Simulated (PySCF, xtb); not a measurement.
C₂H₅O₂, SMILES CC(O)=[OH+], charge +1.

GFN2-xTB (xtb) at its own geometry gives an orbital gap of 5.15 eV.

Coordinates come from a B3LYP-D3(BJ)/def2-SVP optimisation. The isomer is the one that the SMILES or the coordinates give; other isomers of the formula were not compared. The values are those of a single conformer.

Question: What does PBE/def2-TZVPD (PySCF) give? (An estimate is asked for; the answer gives what the named calculation found.)

Answer: gap 6.91 eV (levels -15.42 and -8.50 eV).
